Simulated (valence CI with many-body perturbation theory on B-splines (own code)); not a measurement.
Forbidden lines of Es XXVIII

Method: relativistic CI+MBPT: four valence electrons over a frozen Dirac-Fock core [Xe] 4f14, radial functions for each j: 9 s, 9 p, 10 d, 8 f, 5 g, 3 h, 1 i, with the one-electron correlation potential Σ1, the two-electron term Σ2, the three-electron term Σ3, Breit, model QED; selected CI, second order for the rest (own B-spline code, finite nucleus).

No measured spectrum was set against this ion. As an estimate, large intervals hold to a few tenths of a per cent, small ones and those within an open d or f shell to about a per cent. Only levels of the ground parity were solved; by the run's estimate the other parity begins above the list, which can be wrong where configurations are misplaced.

Lines 51 to 100 of 114 in falling wavelength, among levels below 83.100 eV, chosen from the decays that carry over 1 % of a level's rate. Wavelengths and rates use the calculated energies. Electric multipoles are in the length gauge, E1 and E2 with the static RPA response of the core. Weak lines are less certain than strong ones. Lines between different terms over intervals too small for the method are left out, as are lines whose strength nearly cancels. The highest levels of a list are the least certain.

Levels are named by their leading jj configuration (3d3/2^4 stands for four electrons in 3d with j = 3/2), which in mixed levels can hold well under half, so a name can repeat and another be missing. Letters in brackets count levels of one name in rising energy.

```csv
λ vac (nm),Upper,Lower,Type,A (s⁻¹),Branch %
70.34,(5d3/2^2 5d5/2^2) J=6,(5d3/2^3 5d5/2) J=4,E2,2.20e+01,86.5
70.29,(5d3/2^2 5d5/2^2) J=2 [a],(5d3/2^3 5d5/2) J=1,M1,6.68e+04,82.5
70.20,(5d3/2 5d5/2^3) J=4 [a],(5d3/2^2 5d5/2^2) J=4 [a],M1,7.17e+04,70.0
70.02,(5d3/2 5d5/2^3) J=4 [b],(5d3/2^2 5d5/2^2) J=4 [c],M1,1.72e+04,25.5
69.82,(5d3/2^2 5d5/2^2) J=2 [b],(5d3/2^3 5d5/2) J=3,M1,2.50e+02,1.7
68.75,(5d3/2^2 5d5/2^2) J=3 [b],(5d3/2^3 5d5/2) J=2,M1,9.79e+02,3.1
68.58,(5d5/2^4) J=2,(5d3/2 5d5/2^3) J=3 [b],M1,1.09e+04,7.1
68.48,(5d3/2 5d5/2^3) J=2 [a],(5d3/2^2 5d5/2^2) J=3 [b],M1,2.72e+04,29.5
68.45,(5d3/2 5d5/2^3) J=5,(5d3/2^2 5d5/2^2) J=5,M1,1.55e+04,27.3
68.45,(5d3/2 5d5/2^3) J=3 [b],(5d3/2^2 5d5/2^2) J=2 [b],M1,1.20e+04,17.4
68.24,(5d5/2^4) J=4,(5d3/2 5d5/2^3) J=5,M1,1.81e+04,12.1
67.77,(5d3/2 5d5/2^3) J=1 [b],(5d3/2^2 5d5/2^2) J=2 [c],M1,2.42e+04,29.2
67.59,(5d3/2 5d5/2^3) J=3 [b],(5d3/2^2 5d5/2^2) J=4 [b],M1,8.96e+03,13.1
67.25,(5d3/2 5d5/2^3) J=3 [c],(5d3/2^2 5d5/2^2) J=2 [c],M1,1.76e+04,30.3
67.25,(5d3/2 5d5/2^3) J=6,(5d3/2^2 5d5/2^2) J=5,M1,2.63e+04,54.6
67.12,(5d3/2^2 5d5/2^2) J=3 [b],(5d3/2^3 5d5/2) J=4,M1,2.41e+04,76.0
66.68,(5d3/2^2 5d5/2^2) J=2 [b],(5d3/2^3 5d5/2) J=2,M1,1.19e+04,80.3
66.50,(5d5/2^4) J=2,(5d3/2 5d5/2^3) J=2 [a],M1,3.92e+04,25.6
66.39,(5d3/2 5d5/2^3) J=3 [b],(5d3/2^2 5d5/2^2) J=3 [b],M1,2.63e+04,38.3
66.32,(5d3/2 5d5/2^3) J=3 [a],(5d3/2^2 5d5/2^2) J=2 [a],M1,6.55e+04,57.0
65.94,(5d3/2^2 5d5/2^2) J=4 [b],(5d3/2^3 5d5/2) J=4,M1,2.73e+02,2.7
65.41,(5d3/2^3 5d5/2) J=2,(5d3/2^4) J=0,E2,1.22e+02,22.8
65.21,(5d3/2 5d5/2^3) J=2 [a],(5d3/2^2 5d5/2^2) J=1,M1,1.10e+04,11.9
63.45,(5d3/2 5d5/2^3) J=2 [b],(5d3/2^2 5d5/2^2) J=2 [c],M1,2.72e+04,45.0
63.17,(5d3/2 5d5/2^3) J=5,(5d3/2^2 5d5/2^2) J=4 [a],M1,9.39e+03,16.5
62.24,(5d5/2^4) J=4,(5d3/2 5d5/2^3) J=3 [a],M1,4.67e+04,31.4
62.21,(5d3/2 5d5/2^3) J=1 [a],(5d3/2^2 5d5/2^2) J=2 [a],M1,5.78e+04,40.2
61.92,(5d3/2 5d5/2^3) J=1 [a],(5d3/2^2 5d5/2^2) J=0 [a],M1,5.23e+04,36.4
61.58,(5d5/2^4) J=4,(5d3/2 5d5/2^3) J=4 [a],M1,7.40e+04,49.7
59.33,(5d5/2^4) J=0,(5d3/2 5d5/2^3) J=1 [b],M1,1.31e+05,68.9
59.27,(5d3/2^2 5d5/2^2) J=2 [c],(5d3/2^3 5d5/2) J=3,M1,4.47e+04,73.3
59.10,(5d5/2^4) J=2,(5d3/2 5d5/2^3) J=1 [a],M1,5.39e+04,35.3
58.50,(5d3/2 5d5/2^3) J=2 [a],(5d3/2^2 5d5/2^2) J=3 [a],M1,2.44e+04,26.5
57.86,(5d3/2 5d5/2^3) J=0,(5d3/2^2 5d5/2^2) J=1,M1,5.21e+04,97.5
57.78,(5d3/2 5d5/2^3) J=1 [b],(5d3/2^2 5d5/2^2) J=2 [b],M1,1.84e+03,2.2
56.99,(5d3/2^2 5d5/2^2) J=2 [c],(5d3/2^3 5d5/2) J=2,M1,1.52e+04,25.0
56.98,(5d3/2 5d5/2^3) J=3 [b],(5d3/2^2 5d5/2^2) J=3 [a],M1,7.43e+03,10.8
56.80,(5d3/2 5d5/2^3) J=3 [c],(5d3/2^2 5d5/2^2) J=4 [b],M1,2.80e+03,4.8
56.33,(5d3/2 5d5/2^3) J=3 [b],(5d3/2^2 5d5/2^2) J=4 [a],M1,8.46e+03,12.3
56.25,(5d3/2^2 5d5/2^2) J=4 [c],(5d3/2^3 5d5/2) J=3,M1,1.58e+04,93.4
55.82,(5d5/2^4) J=2,(5d3/2 5d5/2^3) J=3 [a],M1,3.91e+04,25.6
55.47,(5d3/2^2 5d5/2^2) J=2 [b],(5d3/2^3 5d5/2) J=1,M1,2.08e+03,14.1
54.98,(5d3/2 5d5/2^3) J=4 [b],(5d3/2^2 5d5/2^2) J=3 [b],M1,1.84e+04,27.2
54.61,(5d3/2 5d5/2^3) J=2 [b],(5d3/2^2 5d5/2^2) J=2 [b],M1,1.76e+03,2.9
54.31,(5d3/2 5d5/2^3) J=3 [b],(5d3/2^2 5d5/2^2) J=2 [a],M1,1.64e+03,2.4
54.08,(5d3/2 5d5/2^3) J=1 [b],(5d3/2^2 5d5/2^2) J=1,M1,1.26e+04,15.2
53.30,(5d3/2 5d5/2^3) J=2 [b],(5d3/2^2 5d5/2^2) J=3 [b],M1,5.44e+03,9.0
51.29,(5d3/2 5d5/2^3) J=2 [b],(5d3/2^2 5d5/2^2) J=1,M1,1.20e+04,19.8
50.87,(5d3/2 5d5/2^3) J=4 [b],(5d3/2^2 5d5/2^2) J=5,M1,2.29e+04,33.9
49.55,(5d3/2^2 5d5/2^2) J=2 [d],(5d3/2^3 5d5/2) J=3,M1,8.02e+02,17.3
```

Cost: the calculation behind this took 2.3 min of wall time on one thread of Intel Xeon Platinum 8559C (Emerald Rapids). The host was shared with other jobs.
